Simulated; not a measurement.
Species: CH$_{7}$N$_{2}$Si (charge 0, doublet). It need not be the lowest isomer of its formula. SMILES: C[Si](N)N
Geometry from a B3LYP-D3(BJ)/def2-TZVP optimisation:
```xyz
11

Si     0.3851    -0.1565    -0.0847
C     -0.6862    -0.0500    -1.6362
N     -0.5498    -1.0614     1.0606
N      0.7005     1.3556     0.6773
H     -1.6500     0.4059    -1.3891
H     -0.8636    -1.0384    -2.0655
H     -0.2004     0.5641    -2.3954
H     -1.1391    -1.8153     0.7407
H     -0.1669    -1.2691     1.9706
H      0.1495     1.6992     1.4491
H      1.5414     1.8849     0.5262
```
Charge 0, spin multiplicity 2.

Computed values are from the program. Cores are frozen in the correlated levels unless marked. Open shells are spin-unrestricted. Spin-orbit coupling is left out. No relativistic terms. Basis-set limits of correlation are two-point, X^-3; Hartree-Fock from the larger set. [CCSD(T)-MP2]/basis is that difference in the basis named.

Q: What is the dipole moment at CCSD(T)/aug-cc-pV(D+d)Z?

A: 0.89 D.

Q: What is the T1 diagnostic at CCSD/cc-pV(T+d)Z?

A: 0.013.

Q: What is the atomisation energy De at RI-MP2/CBS(cc-pV(T+d)Z,cc-pV(Q+d)Z)+[CCSD(T)-MP2]/cc-pV(T+d)Z?

A: 923.9 kcal/mol.

Q: What is the total energy at RI-MP2/CBS(cc-pV(T+d)Z,cc-pV(Q+d)Z)+[CCSD(T)-MP2]/cc-pV(T+d)Z?

A: -440.7681 Eh.
